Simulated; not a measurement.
The numbers below are computed, except where a source is named.
Question: Orbital eigenvalues (eV) of neutral berkelium, [Rn] 5f9 7s2, of relativity; Dirac values are averaged over j with weights 2j + 1. Spin-unpolarised spherical Kohn-Sham, PBE, point nucleus unless stated (finite: rms radius 5.8153 fm), a radial shooting solver on a logarithmic mesh with Libxc functionals. A level marked "c x" has the speed of light scaled by that factor and shares open shells by 2j + 1; other Dirac levels either fill j = l - 1/2 first or share by 2j + 1.

shell  non-rel.
3d      -4178.6
4s      -1301.7
4p      -1161.1
4d      -898.20
4f      -531.76
5s      -281.61
5p      -225.31
5d      -125.93
6s      -37.245
6p      -22.105
5f      -11.230
7s      -3.2820

Give the values at the level "Dirac, c x 10".

Answer: 
shell  Dirac, c x 10  change of magnitude (%)
3d           -4178.5                    0.00
4s           -1304.5                    +0.21
4p           -1162.2                    +0.10
4d           -898.14                    -0.01
4f           -531.35                    -0.08
5s           -282.33                    +0.25
5p           -225.57                    +0.11
5d           -125.88                    -0.03
6s           -37.348                    +0.28
6p           -22.118                    +0.06
5f           -11.150                    -0.71
7s           -3.2854                    +0.11

Run times: of two timed runs behind this, the shorter needed 0.11 s of wall time and the longer 0.17 s, on one thread (processor not recorded).
